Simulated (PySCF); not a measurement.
Estimate the missing entries of this data sheet.

C₇H₁₁OP.
Z-matrix (Å and degrees, PBE0-D3(BJ)/def2-SVP geometry), rows numbered from 1:
```
C 
O   1  1.3994
C   2  1.3508  1  119.17
C   3  1.4604  2  123.98  1     2.67
C   4  1.3562  3  114.55  2   179.61
C   5  1.4907  4  126.55  3   179.07
P   5  1.8222  4  108.95  3    -6.49
C   3  1.3649  2  120.83  1  -177.62
C   8  1.4911  3  125.41  2    -0.53
H   1  1.1045  2  112.10  3   -62.36
H   1  1.0980  2  106.73  3   179.00
H   1  1.1044  2  112.15  3    60.31
H   4  1.0930  3  122.92  2    -0.46
H   6  1.1029  5  111.56  4  -123.84
H   6  1.1023  5  111.57  4   116.98
H   6  1.1003  5  111.05  4    -3.58
H   7  1.4307  5   98.55  4   110.39
H   9  1.1027  8  112.02  3   130.59
H   9  1.0991  8  109.97  3    10.42
H   9  1.1033  8  111.98  3  -109.38
```

| property | level | value |
| --- | --- | --- |
| point group | PBE0-D3(BJ)/def2-SVP | C1 |
| rotational constants A, B, C | PBE0-D3(BJ)/def2-SVP | ? |
| dipole moment | CAM-B3LYP/def2-SVPD | ? |
| HOMO energy | CAM-B3LYP/def2-SVPD | -6.92 eV |
| LUMO energy | CAM-B3LYP/def2-SVPD | ? |
| lowest singlet excitation | TDDFT CAM-B3LYP/def2-SVPD | 4.17 eV (297 nm, f = 0.088) |
| strongest line among the 10 lowest singlet transitions | TDDFT CAM-B3LYP/def2-SVPD | ? |
| lowest triplet excitation (Tamm–Dancoff) | TDA CAM-B3LYP/def2-SVPD | 2.68 eV |
| static isotropic polarisability | CAM-B3LYP/def2-SVPD | 114.4 au |
| vertical ionisation energy | ΔSCF CAM-B3LYP/def2-SVPD | ? |
| electronic spatial extent ⟨r²⟩ about the centre of nuclear charge | CAM-B3LYP/def2-SVPD | 1589 bohr² |
| 13C chemical shifts (computed TMS as zero) by class | GIAO PBE0/pcSseg-1 | ? |
| 1H chemical shifts (computed TMS as zero) by class | GIAO PBE0/pcSseg-1 | 6.58 (H13), 5.07 (H17), 3.72 (H10/H11/H12), 2.29 (H14/H15/H16), 2.03 (H18/H19/H20) ppm |
| isotropic shieldings of nuclei other than C and H, by class | GIAO PBE0/pcSseg-1 | 237 (O2), 370 (P7) ppm |

The electronic properties come from PySCF, for the isolated species, density fitting. NMR classes are plain means over equivalent atoms (diastereotopic ones count apart unless rotation or inversion swaps them), as if these changed places fast; in this geometry the members of some classes differ.

Problem. The dipole moment?

Solution. 2.10 D.

Problem. What are the 13C chemical shifts (computed TMS as zero) by class?

Solution. 162.1 (C3), 153.7 (C5), 131.3 (C4), 113.5 (C8), 56.3 (C1), 20.7 (C6), 12.2 (C9) ppm.

Problem. Give the LUMO energy.

Solution. 0.20 eV.

Problem. The vertical ionisation energy?

Solution. 7.45 eV.

Problem. What is the strongest line among the 10 lowest singlet transitions?

Solution. S2 at 5.22 eV (238 nm, f = 0.114).

Problem. The rotational constants A, B, C?

Solution. 1.875, 1.169, 0.734 GHz.

The dipole matches unit charges of opposite sign 0.44 Å apart (1 e·Å = 4.8032 D). The vertical singlet–triplet gap S1 − T1 is 1.49 eV (TDDFT singlet less Tamm–Dancoff triplet; S1: HOMO→LUMO, weight 0.97; T1: HOMO→LUMO, weight 0.90). A dipole of 2.10 D is allowed in C1, and pure rotational transitions are dipole-allowed. With B = h/(8π²I), that is 505.379 GHz u Å² over I, the principal moments of inertia are 269.6, 432.5 and 688.4 u Å² (most abundant isotopes); the inertial defect Ic − Ia − Ib is -13.7 u Å² (zero for a rigid planar frame, negative otherwise). The largest Löwdin shares of the HOMO are 0.28 on C8, 0.16 on C3, 0.13 on C5 and 0.13 on O2. The ΔSCF ionisation energy exceeds −ε(HOMO) by 0.53 eV with CAM-B3LYP.

For the NMR shielding job (PBE0/pcSseg-1), hardware: one thread, Arm Neoverse V1 (aarch64), on a shared host. Cost: 52 s, 0.96 GiB resident at most.

One conformer stands for the species.
